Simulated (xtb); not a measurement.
xtb input (GFN2-xTB):

```bash
xtb mol.xyz --gfn 2 --ohess tight --chrg 1 --uhf 0
```
mol.xyz:
```
2

Sn    -0.66400514    -0.70614149    -0.63279684
Cl     0.66154426     0.66463989     0.64819657
```

Output:

```
           -------------------------------------------------
          |                Calculation Setup                |
           -------------------------------------------------

           -------------------------------------------------
          |                 G F N 2 - x T B                 |
           -------------------------------------------------

        Reference                      10.1021/acs.jctc.8b01176
      * Hamiltonian:
        H0-scaling (s, p, d)           1.850000    2.230000    2.230000
        zeta-weighting                 0.500000
      * Dispersion:
        s8                             2.700000
        a1                             0.520000
        a2                             5.000000
        s9                             5.000000
      * Repulsion:
        kExp                           1.500000    1.000000
        rExp                           1.000000
      * Coulomb:
        alpha                          2.000000
        third order                    shell-resolved
        anisotropic                    true
        a3                             3.000000
        a5                             4.000000
        cn-shift                       1.200000
        cn-exp                         4.000000
        max-rad                        5.000000

          ...................................................
          :                      SETUP                      :
          :.................................................:
          :  # basis functions                  20          :
          :  # atomic orbitals                  18          :
          :  # shells                            6          :
          :  # electrons                        10          :
          :  max. iterations                   250          :
          :  Hamiltonian                  GFN2-xTB          :
          :  restarted?                      false          :
          :  GBSA solvation                  false          :
          :  PC potential                    false          :
          :  electronic temp.          300.0000000     K    :
          :  accuracy                    1.0000000          :
          :  -> integral cutoff          0.2500000E+02      :
          :  -> integral neglect         0.1000000E-07      :
          :  -> SCF convergence          0.1000000E-05 Eh   :
          :  -> wf. convergence          0.1000000E-03 e    :
          :  Broyden damping             0.4000000          :
          :  net charge                          1          :
          :  unpaired electrons                  0          :
          ...................................................

 iter      E             dE          RMSdq      gap      omega  full diag
   1     -0.1801396 -0.180140E+00  0.148E+02    0.74       0.0  T
   2     -3.9757371 -0.379560E+01  0.750E+01    1.54       1.0  T
   3     -5.9801603 -0.200442E+01  0.291E+01    8.91       1.0  T
   4     -6.1523001 -0.172140E+00  0.119E+01    6.58       1.0  T
   5     -6.2822472 -0.129947E+00  0.226E+01    4.19       1.0  T
   6     -6.0052671  0.276980E+00  0.639E+01    8.84       1.0  T
[...]
largest (>0.10) Wiberg bond orders for each atom

 ---------------------------------------------------------------------------
     #   Z sym  total        # sym  WBO       # sym  WBO       # sym  WBO
 ---------------------------------------------------------------------------
     1  50 Sn   2.043 --     2 Cl   2.043
     2  17 Cl   2.043 --     1 Sn   2.043
 ---------------------------------------------------------------------------

Topologies differ in total number of bonds
Writing topology from bond orders to xtbtopo.mol

molecular dipole:
                 x           y           z       tot (Debye)
 q only:       -0.616      -0.674      -0.579
   full:       -1.535      -1.624      -1.466       6.794
molecular quadrupole (traceless):
Molecule has the following symmetry elements: (Cinf) (sigma)
It seems to be the Cinfv point group
                xx          xy          yy          xz          yz          zz
 q only:       -0.017       2.472       0.219       2.263       2.372      -0.202
  q+dip:       -0.041       6.320       0.555       5.788       6.066      -0.514
   full:       -0.036       1.798       0.256       1.562       1.697      -0.220

           -------------------------------------------------
          |                Geometry Summary                 |
           -------------------------------------------------

      molecular mass/u    :      154.1630502
   center of mass at/Å    :       -0.3591713      -0.3909011      -0.3382044
  moments of inertia/u·Å² :       -0.1117718E-13   0.1440630E+03   0.1440630E+03
rotational constants/cm⁻¹ :       -0.1508218E+16   0.1170157E+00   0.1170157E+00

           -------------------------------------------------
          |               Frequency Printout                |
           -------------------------------------------------
 vibrational frequencies (cm⁻¹)
eigval :        0.00     0.00     0.00     0.00     0.00   366.13
 reduced masses (amu)
   1: 99.56   2: 99.56   3: 99.56   4: 54.60   5: 54.60   6: 54.60
 IR intensities (km·mol⁻¹)
   1:  6.32   2:  6.32   3:  6.32   4:  4.17   5:  4.17   6: 12.76
 Raman intensities (Ä⁴*amu⁻¹)
   1:  0.00   2:  0.00   3:  0.00   4:  0.00   5:  0.00   6:  0.00
 output can be read by thermo (or use thermo option).
 writing <g98.out> molden fake output.
 recommended (thermochemical) frequency scaling factor: 1.0
           -------------------------------------------------
          |             Thermodynamic Functions             |
           -------------------------------------------------

cin symmetry found (for desy threshold:  0.10E+00) used in thermo

          ...................................................
          :                      SETUP                      :
          :.................................................:
          :  # frequencies                           1      :
          :  # imaginary freq.                       0      :
          :  linear?                              true      :
          :  only rotor calc.                    false      :
          :  symmetry                              cin      :
          :  rotational number                       1      :
          :  scaling factor                  1.0000000      :
          :  rotor cutoff                   50.0000000 cm⁻¹ :
          :  imag. cutoff                  -20.0000000 cm⁻¹ :
          :.................................................:

    mode    ω/cm⁻¹     T·S(HO)/kcal·mol⁻¹    T·S(FR)/kcal·mol⁻¹   T·S(vib)
   ------------------------------------------------------------------------
   ------------------------------------------------------------------------

   temp. (K)  partition function   enthalpy   heat capacity  entropy
                                   cal/mol     cal/K/mol   cal/K/mol   J/K/mol
 298.15  VIB   1.21                  215.745      1.542      1.096
         ROT  0.177E+04              592.502      1.987     16.850
         INT  0.214E+04              808.246      3.529     17.947
         TR   0.185E+28             1481.254      4.968     40.990
         TOT                        2289.5002     8.4972    58.9362   246.5892

       T/K    H(0)-H(T)+PV         H(T)/Eh          T*S/Eh         G(T)/Eh
   ------------------------------------------------------------------------
    298.15    0.364855E-02    0.448266E-02    0.280025E-01   -0.235199E-01
   ------------------------------------------------------------------------

         :::::::::::::::::::::::::::::::::::::::::::::::::::::
         ::                  THERMODYNAMIC                  ::
         :::::::::::::::::::::::::::::::::::::::::::::::::::::
         :: total free energy          -6.310352091450 Eh   ::
         ::.................................................::
         :: total energy               -6.286832240766 Eh   ::
         :: zero point energy           0.000834104497 Eh   ::
         :: G(RRHO) w/o ZPVE           -0.024353955180 Eh   ::
Note: The following floating-point exceptions are signalling: IEEE_UNDERFLOW_FLAG IEEE_DENORMAL
normal termination of xtb
         :: G(RRHO) contrib.           -0.023519850684 Eh   ::
         :::::::::::::::::::::::::::::::::::::::::::::::::::::

optimized geometry written to: xtbopt.xyz

           -------------------------------------------------
          | TOTAL ENERGY               -6.286832240766 Eh   |
          | TOTAL ENTHALPY             -6.282349585449 Eh   |
          | TOTAL FREE ENERGY          -6.310352091450 Eh   |
          | GRADIENT NORM               0.000004707560 Eh/α |
          | HOMO-LUMO GAP               4.644019884752 eV   |
           -------------------------------------------------

------------------------------------------------------------------------
------------------------------------------------------------------------
 total:
 SCF:
 ANC optimizer:
 analytical hessian:
```
